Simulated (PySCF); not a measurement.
Species: CBrF3.
SMILES: `FC(F)(F)Br`

The closed-shell ground state was solved at several levels (PySCF, density fitting, gas phase). Isolated species at its PBE0-D3(BJ)/def2-SVP geometry, gas phase. The calculation is non-relativistic and has no spin–orbit coupling, an omission that weighs most on bromine.

```
            level  basis functions  HOMO (eV)  LUMO (eV)  gap (eV)  dipole (D)
mPW1PW91/pcSseg-2              207      -9.23      -0.94      8.29        0.37
     KT3/pcSseg-2              207      -7.90      -2.00      5.90        0.29
    PBE/def2-SVPD              130      -7.82      -2.11      5.71        0.29
 LC-wPBE/pcSseg-2              207     -12.05       1.50     13.55        0.43
      PBE0/6-31G*               88      -8.97      -0.69      8.28        0.04
```

Question: What might B3LYP/def2-SVPD (130 basis functions) give for the same quantities?

Answer: HOMO -8.97 eV, LUMO -1.47 eV, gap 7.50 eV, dipole 0.47 D.

Question: Over all these levels, which gives the widest orbital gap and which the narrowest?

Answer: LC-wPBE/pcSseg-2 (range-separated hybrid) has the widest, 13.55 eV, and PBE/def2-SVPD (GGA) the narrowest, 5.71 eV. Functional and basis both differ between the two, so the spread mixes both effects.

Question: How far do the dipole and the HOMO energy spread over the levels?

Answer: The dipole runs from 0.04 to 0.47 D (mean 0.32 D) and the HOMO from -12.05 to -7.82 eV.

Wall-clock times with 5 atoms in the input: TDDFT PBE0/6-31G*, 6.7 s; mPW1PW91/pcSseg-2 NMR shielding, 17 s; KT3/pcSseg-2 NMR shielding, 21 s; TDDFT B3LYP/def2-SVPD, 25 s; LC-wPBE/pcSseg-2 NMR shielding, 26 s; TDDFT PBE/def2-SVPD, 38 s. They ran on one thread of Arm Neoverse V1 or Arm Neoverse V2 (where recorded). The times give a sense of scale, and aren't a controlled comparison. Some hosts were shared with other jobs.
